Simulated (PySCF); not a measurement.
Intended: C2H3N, charge +1, doublet, at a GFN2-xTB geometry (a state made from the parent by changing its charge; the spin is typed, not shown lowest), PySCF with PBE0/6-31+G*, IEF-PCM(water).

Here is a job for PySCF.
```python
from pyscf import gto, scf, dft, solvent

mol = gto.Mole()
mol.atom = '''
    C    -1.139351    0.022070   -0.008180
    C     0.263300   -0.098708    0.029002
    N     1.398569    0.036153   -0.008276
    H    -1.505635   -0.668273   -0.789615
    H    -1.508476   -0.144114    1.020172
    H    -1.519567    1.019140   -0.297554
'''
mol.basis = '6-31+g*'
mol.charge = 1
mol.spin = 1
mol.verbose = 4
mol.build()

mf = dft.UKS(mol)
mf.xc = 'pbe0'
mf.PCM()
mf.kernel()
```

It wrote (shortened):

```
PySCF version 2.14.0

[INPUT] verbose = 4
[INPUT] num. atoms = 6
[INPUT] num. electrons = 21
[INPUT] charge = 1
[INPUT] spin (= nelec alpha-beta = 2S) = 1
[INPUT] symmetry False subgroup None
[INPUT] Mole.unit = angstrom
[INPUT] Symbol           X                Y                Z      unit          X                Y                Z       unit  Magmom
[INPUT]  1 C     -1.139351000000   0.022070000000  -0.008180000000 AA   -2.153061349749   0.041706255569  -0.015457959699 Bohr   0.0
[INPUT]  2 C      0.263300000000  -0.098708000000   0.029002000000 AA    0.497564888598  -0.186531086304   0.054805837065 Bohr   0.0
[INPUT]  3 N      1.398569000000   0.036153000000  -0.008276000000 AA    2.642912376307   0.068319268581  -0.015639373407 Bohr   0.0
[INPUT]  4 H     -1.505635000000  -0.668273000000  -0.789615000000 AA   -2.845237793560  -1.262852946441  -1.492156093848 Bohr   0.0
[INPUT]  5 H     -1.508476000000  -0.144114000000   1.020172000000 AA   -2.850606505479  -0.272335990716   1.927845679950 Bohr   0.0
[INPUT]  6 H     -1.519567000000   1.019140000000  -0.297554000000 AA   -2.871565457927   1.925895482589  -0.562295567269 Bohr   0.0

nuclear repulsion = 59.4290987892873
number of shells = 30
number of NR pGTOs = 105
number of NR cGTOs = 60
basis = 6-31+g*
ecp = {}

******** <class 'pyscf.dft.uks.UKS'> ********
method = UKS
initial guess = minao
damping factor = 0
level_shift factor = 0
DIIS = <class 'pyscf.scf.diis.CDIIS'>
diis_start_cycle = 1
diis_space = 8
diis_damp = 0
SCF conv_tol = 1e-09
SCF conv_tol_grad = None
SCF max_cycles = 50
direct_scf = True
direct_scf_tol = 1e-13
number electrons alpha = 11  beta = 10
XC library pyscf.dft.libxc version 7.1.2
    S. Lehtola, C. Steigemann, M. J. T. Oliveira, and M. A. L. Marques,  SoftwareX 7, 1–5 (2018)
XC functionals = pbe0
    C. Adamo and V. Barone,  J. Chem. Phys. 110, 6158 (1999)
    M. Ernzerhof and G. E. Scuseria,  J. Chem. Phys. 110, 5029 (1999)
radial grids:
    Treutler-Ahlrichs [JCP 102, 346 (1995); DOI:10.1063/1.469408] (M4) radial grids

becke partition: Becke, JCP 88, 2547 (1988); DOI:10.1063/1.454033
pruning grids: <function nwchem_prune>
grids dens level: 3
symmetrized grids: False
atomic radii adjust function: <function treutler_atomic_radii_adjust>
small_rho_cutoff = 0
Set gradient conv threshold to 3.16228e-05
tot grids = 71568
init E= -132.85312636218

cycle= 1 E= -132.113071372423  delta_E= 0.74  |g|= 0.202  |ddm|= 1.91
cycle= 2 E= -132.104721728704  delta_E= 0.00835  |g|= 0.283  |ddm|=  0.8
cycle= 3 E= -132.140288404274  delta_E= -0.0356  |g|= 0.0674  |ddm|= 0.256
cycle= 4 E= -132.142157863076  delta_E= -0.00187  |g|= 0.0286  |ddm|= 0.0847
cycle= 5 E= -132.142654656077  delta_E= -0.000497  |g|= 0.00777  |ddm|= 0.0508
cycle= 6 E= -132.142738769735  delta_E= -8.41e-05  |g|= 0.00485  |ddm|= 0.0167
cycle= 7 E= -132.142786843789  delta_E= -4.81e-05  |g|= 0.00243  |ddm|= 0.0165
cycle= 8 E= -132.142816598935  delta_E= -2.98e-05  |g|= 0.0015  |ddm|= 0.0157
cycle= 9 E= -132.1428387213  delta_E= -2.21e-05  |g|= 0.000834  |ddm|= 0.0186
cycle= 10 E= -132.142844880395  delta_E= -6.16e-06  |g|= 0.000277  |ddm|= 0.0124
cycle= 11 E= -132.142845343191  delta_E= -4.63e-07  |g|= 8.88e-05  |ddm|= 0.00366
cycle= 12 E= -132.142845357624  delta_E= -1.44e-08  |g|= 4.89e-05  |ddm|= 0.000383
cycle= 13 E= -132.14284536276  delta_E= -5.14e-09  |g|= 2.18e-05  |ddm|= 0.000246
cycle= 14 E= -132.142845363454  delta_E= -6.94e-10  |g|= 1.36e-05  |ddm|= 7.01e-05
Extra cycle  E= -132.142845363348  delta_E= 1.06e-10  |g|= 2.37e-05  |ddm|= 3.38e-05
converged SCF energy = -132.142845363348  <S^2> = 0.75668064  2S+1 = 2.0066695
```

**Question.** Find the mistake and give the fix.

**Answer.** mf.PCM() returns a new object, which wasn't kept. The run ends without an error, but with the wrong result: -132.14285 Eh against -132.25513 Eh for the correct input (70.5 kcal/mol). Mend: mf = mf.PCM().
```diff
 mf.xc = 'pbe0'
-mf.PCM()
+mf = mf.PCM()
+mf.with_solvent.method = 'IEF-PCM'
+mf.with_solvent.eps = 78.3553
 mf.kernel()
```
